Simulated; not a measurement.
The berkelium anion Bk- inside a hard spherical wall (all orbitals vanish at R), configuration held at [Rn] 5f10 7s2 and not refilled when levels cross. Method: scalar-relativistic Kohn-Sham, PBEsol, spin-unpolarised, spherical densities, finite nucleus; Fermi nuclear charge, rms radius 5.82 fm (estimated from 0.836 A^(1/3) + 0.57 fm); computed with a radial shooting solver on a logarithmic mesh with Libxc functionals. Eigenvalues in eV, with the zero of energy where the potential of the charges vanishes at infinity; a dash marks a level that is unbound or too diffuse for the functional's potential to be trusted. A positive occupied level is held by the wall or, in an anion where self-interaction has pushed it up, behind a barrier. The pressure on the wall is -dE/dV.

| R (bohr) | E (hartree) | kinetic (hartree) | e(6s) | e(6p) | e(7s) | e(7p, empty) | e(6d, empty) | e(5f) | pressure (GPa) |
|---|---|---|---|---|---|---|---|---|---|
| 15 | -32040.5594 | 38526.921 | -47.168 | -17.091 | 0.524 | - | - | 3.599 | 0.0206 |
| 12 | -32040.5515 | 38526.916 | -46.362 | -16.332 | 0.951 | - | - | 4.397 | 0.0658 |
| 8 | -32040.4985 | 38527.102 | -44.228 | -14.274 | 2.568 | 5.712 | 6.162 | 6.496 | 1.27 |
| 7 | -32040.4485 | 38527.279 | -43.117 | -13.217 | 3.680 | 7.604 | 7.414 | 7.592 | 3.34 |
| 5 | -32040.0863 | 38528.571 | -38.804 | -9.265 | 9.771 | 17.644 | 12.674 | 11.948 | 38.1 |
| 4 | -32039.2992 | 38531.644 | -33.557 | -4.488 | 20.083 | 33.411 | 19.677 | 17.519 | 207 |
| 3.5 | -32038.2418 | 38535.891 | -28.554 | 0.341 | 31.833 | 50.079 | 26.818 | 23.080 | 583 |
| 1.5 | -31936.4998 | 38878.756 | 166.65 | 243.94 | 582.29 | 684.43 | 342.22 | 192.66 | 305000 |

Run times: 8 timed runs behind this took 0.22 to 0.68 s of wall time each (median 0.29 s), on one thread (processor not recorded).
